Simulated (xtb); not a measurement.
H₃AlCl₃N, triplet, geometry from GFN2-xTB (such geometries of metal compounds can be far from the true shape) (a higher spin typed on purpose: for a closed-shell molecule this is an excited state); GFN0-xTB (xtb).

Here is a job for xtb.
```
$ xtb mol.xyz --gfn 0 --uhf 2 --grad --json

# file mol.xyz
8

Al     0.44995429     0.59677202    -0.08863490
Cl     2.38441460    -0.05748268     0.40984578
Cl    -0.93904492    -0.57811411     1.26390162
Cl    -1.91807668     0.92714253    -0.65788456
N      0.22167106    -1.18354875    -1.54703888
H     -0.72345326    -1.33971007    -1.88885281
H      0.52244395    -2.02105922    -1.05035149
H      0.83592499    -1.06870318    -2.34893809
```

It wrote (shortened):

```
   ID    Z sym.   atoms
    1   13 Al     1
    2   17 Cl     2-4
    3    7 N      5
    4    1 H      6-8

           -------------------------------------------------
          |                Calculation Setup                |
           -------------------------------------------------

           -------------------------------------------------
          |                 G F N 0 - x T B                 |
           -------------------------------------------------

          ...................................................
          :                      SETUP                      :
          :.................................................:
          :  # basis functions                  50          :
          :  # atomic orbitals                  46          :
          :  # shells                           20          :
          :  # electrons                        32          :
          :  electronic temp.          300.0000000     K    :
          :  accuracy                    1.0000000          :
          :  -> integral cutoff          0.2500000E+02      :
          :  -> integral neglect         0.1000000E-07      :
          ...................................................

         :::::::::::::::::::::::::::::::::::::::::::::::::::::
         ::                     SUMMARY                     ::
         :::::::::::::::::::::::::::::::::::::::::::::::::::::
         :: total energy             -18.715046628481 Eh    ::
         :: gradient norm              0.047433998768 Eh/a0 ::
         :: HOMO-LUMO gap              2.880425148897 eV    ::
         ::.................................................::
         :: H0 energy                -18.661785199064 Eh    ::
         :: repulsion energy           0.069215170049 Eh    ::
         :: electrostat energy        -0.119793971990 Eh    ::
         :: -> Gsolv                   0.000000000000 Eh    ::
         ::    -> Gsasa                0.000000000000 Eh    ::
         ::    -> Gshift               0.000000000000 Eh    ::
         :: dispersion energy         -0.002682627477 Eh    ::
         :: short-range corr.          0.000000000000 Eh    ::
         :: add. restraining           0.000000000000 Eh    ::
         :: total charge               0.000000000000 e     ::
         :::::::::::::::::::::::::::::::::::::::::::::::::::::

           -------------------------------------------------
          |                Property Printout                |
           -------------------------------------------------

    * Orbital Energies and Occupations

         #    Occupation            Energy/Eh            Energy/eV
      -------------------------------------------------------------
         1        2.0000           -0.9824362             -26.7334
       ...           ...                  ...                  ...
         5        2.0000           -0.5629519             -15.3187
         6        2.0000           -0.5620498             -15.2942
         7        2.0000           -0.5025439             -13.6749
         8        2.0000           -0.4883293             -13.2881
         9        2.0000           -0.4793165             -13.0429
        10        2.0000           -0.4671292             -12.7112
        11        2.0000           -0.4650193             -12.6538
        12        2.0000           -0.4588431             -12.4858
        13        2.0000           -0.4540122             -12.3543
        14        2.0000           -0.4473024             -12.1717
        15        2.0000           -0.4463210             -12.1450
        16        1.0000           -0.4070385             -11.0761
        17        1.0000           -0.3149366              -8.5699 (HOMO)
        18                         -0.2090829              -5.6894 (LUMO)
        19                         -0.1509404              -4.1073
        20                         -0.1212513              -3.2994
        21                         -0.1091619              -2.9704
        22                         -0.0872221              -2.3734
        23                         -0.0771909              -2.1005
        24                         -0.0717944              -1.9536
        25                         -0.0701746              -1.9095
        26                         -0.0676873              -1.8419
        27                         -0.0664304              -1.8077
        28                         -0.0643038              -1.7498
       ...                                ...                  ...
        46                          1.1181457              30.4263
      -------------------------------------------------------------
                  HL-Gap            0.1058537 Eh            2.8804 eV
             Fermi-level            0.0000000 Eh            0.0000 eV

     #   Z          covCN         q      C6AA      α(0)
     1  13 Al       2.802     0.389   136.824    22.786
     2  17 Cl       0.768    -0.187   102.871    15.503
     3  17 Cl       1.263    -0.091   100.046    15.290
     4  17 Cl       1.212    -0.105   100.453    15.321
     5   7 N        3.151    -1.238    64.500    12.025
     6   1 H        0.860     0.414     0.455     1.056
     7   1 H        0.860     0.414     0.455     1.057
     8   1 H        0.860     0.404     0.472     1.076

 Mol. C6AA /au·bohr⁶  :       2663.760229
 Mol. C8AA /au·bohr⁸  :     123568.184294
 Mol. α(0) /au        :         84.114734

Wiberg/Mayer (AO) data.
largest (>0.10) Wiberg bond orders for each atom

 ---------------------------------------------------------------------------
     #   Z sym  total        # sym  WBO       # sym  WBO       # sym  WBO
 ---------------------------------------------------------------------------
     1  13 Al   1.918 --     2 Cl   0.790     3 Cl   0.456     4 Cl   0.346
                             5 N    0.311
     2  17 Cl   0.858 --     1 Al   0.790
     3  17 Cl   1.001 --     4 Cl   0.509     1 Al   0.456
     4  17 Cl   0.902 --     3 Cl   0.509     1 Al   0.346
     5   7 N    3.253 --     6 H    0.970     8 H    0.968     7 H    0.965
                             1 Al   0.311
     6   1 H    0.979 --     5 N    0.970
     7   1 H    0.976 --     5 N    0.965
     8   1 H    0.971 --     5 N    0.968
 ---------------------------------------------------------------------------

Topologies differ in total number of bonds
Writing topology from bond orders to xtbtopo.mol

 dipole moment from electron density (au)
     X       Y       Z
  -0.5045  -0.9968  -1.5388  total (Debye):    4.833

           -------------------------------------------------
          | TOTAL ENERGY              -18.715046628481 Eh   |
          | GRADIENT NORM               0.047433998768 Eh/α |
          | HOMO-LUMO GAP               2.880425148897 eV   |
           -------------------------------------------------

normal termination of xtb
```
